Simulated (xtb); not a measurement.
HNP, charge +1, singlet, from a rough starting geometry.

Here is a job for xtb.
```
$ xtb mol.xyz --gfn 2 --chrg 1 --opt vtight --json

# file mol.xyz
3

N     -0.17983128     0.00602913    -0.04416771
P      1.33011612     0.04079306    -0.03433975
H     -1.18732823    -0.02018904     0.05049970
```

Q: Predict the total energy at the end of the optimisation from GFN2-xTB (xtb).

A: -5.4667 Eh

Q: What is the computed HOMO-LUMO gap (GFN2-xTB)?

A: 4.97 eV
